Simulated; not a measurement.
Reactions of CH₄AlFO (`[OH][AlH][CH2]F`).

Program: an electronic-structure code. Geometries: PBE0-D4/def2-TZVP. ΔE: electronic, gas phase. CCSD(T)/CBS is the MP2 limit (def2-TZVPP, def2-QZVPP) plus CCSD(T) − MP2 in def2-TZVPP, frozen cores. This one scheme is used for every species. DFT in def2-TZVPP. B3LYP here is the variant with VWN-RPA as its local correlation; programs differ in this. For Ge outer-core shells are correlated without core-valence functions, which leaves a few kJ/mol of doubt a bond. Scalar relativity is left out up to krypton. One conformer a species, not always the lowest.

```
                                                                   reaction  B3LYP-D4 (kJ/mol)  CCSD(T)/CBS(def2) (kJ/mol)
`[OH][AlH][CH2]F` + `N[CH](F)[GeH3]` → `N[CH](F)[AlH][OH]` + `F[CH2][GeH3]`                  3                           5
               `[OH][AlH][CH2]F` + `N[SiH3]` → `[OH][AlH][NH][SiH3]` + `CF`               -125                        -129
                              `[OH][AlH][CH2]F` + H₂ → `F[CH2][AlH2]` + H₂O                128                         125
                                   `[OH][AlH][CH2]F` → `[CH3][Al]([OH])[F]`               -307                        -319
                                 `[OH][AlH][CH2]F` → `[CH]F` + `[OH][AlH2]`                380                         378
                          `[OH][AlH][CH2]F` + CH₄ → `C[CH2][AlH][OH]` + H–F                -39                         -57
                       `[OH][AlH][CH2]F` + GeH₄ → `F[CH2][AlH][GeH3]` + H₂O                117                         111
               `[OH][AlH][CH2]F` + `FC[SiH3]` → `FC[SiH2]CF` + `[OH][AlH2]`                 -2                          -2
                         `[OH][AlH][CH2]F` + CH₃SH → `C[S][AlH][OH]` + `CF`               -129                        -134
                    `[OH][AlH][CH2]F` + `C#CO` → `C#CO[CH2][AlH][OH]` + H–F                -34                         -51
```

Largest T1 diagnostic: 0.018, for `[CH]F`.

Wall-clock times of runs on species here (2 to 11 atoms): PBE0-D4/def2-TZVPP single point (24 runs), 0.05 to 4.7 s each; B3LYP-D4/def2-TZVPP single point (24 runs), 0.1 to 6.5 s each; PBE0-D4/def2-TZVP relaxation (24 runs), 0.15 to 96 s each; MP2/def2-QZVPP single point (13 runs), 8 to 31 s each; CCSD(T)/def2-TZVPP single point (24 runs), 0.1 s to 2.8 min each; PBE0-D4/def2-TZVP vibrational analysis (20 runs), 0.15 s to 2.5 min each. They ran on 2 to 4 threads of various Arm Neoverse and Intel Xeon processors (where recorded). Some hosts were shared, and the program was a development build.
